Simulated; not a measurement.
The numbers below are computed, except where a source is named.
Mt, 109 electrons, occupied as [Rn] 5f14 6d7 7s2 (a chosen configuration; the ground configuration is not known).

Code: a radial shooting solver on a logarithmic mesh with Libxc functionals. Model: non-relativistic Kohn-Sham, PBE, spin-unpolarised, spherical densities, point nucleus; relativity is left out, which matters for an element this heavy.

Energy parts (hartree):
total: -38389.4509
kinetic: 38382.9740
electron-nucleus: -91031.4950
Hartree: 14833.9789
exchange-correlation: -574.9088

Orbitals (lengths in bohr, moments of r in powers of bohr; <r^-3> diverges for s and p1/2):
orbital,occ.,eigenvalue (hartree),<r^-3>
1s,2,-5249.950,-
2s,2,-942.5554,-
2p,6,-917.0622,47760
3s,2,-251.4090,-
3p,6,-238.4582,11210
3d,10,-214.2462,2078
4s,2,-69.60666,-
4p,6,-63.26992,3142
4d,10,-51.36189,547.0
4f,14,-34.59728,153.7
5s,2,-16.43260,-
5p,6,-13.70226,863.3
5d,10,-8.76091,133.2
5f,14,-2.53223,26.97
6s,2,-2.48281,-
6p,6,-1.62604,153.3
6d,7,-0.34223,13.52
7s,2,-0.17081,-
7p,0,-0.05318,7.341

The highest occupied level is 7s at -4.648 eV. The electron density at the nucleus is 9.4e+05 e/bohr^3. The density falls to 0.001 e/bohr^3 at r = 4.91 bohr. Virial ratio -V/T = 2.00017. Summed over all electrons, <r^2> = 92.95 bohr^2, which gives a Langevin (diamagnetic) susceptibility term of -73.6 x 10^-6 cm^3/mol.

Run on one thread of a shared host, so times are rough (Arm Neoverse N1): 0.21 s of CPU time, 0.21 s wall, 14 iterations on 2728 mesh points.
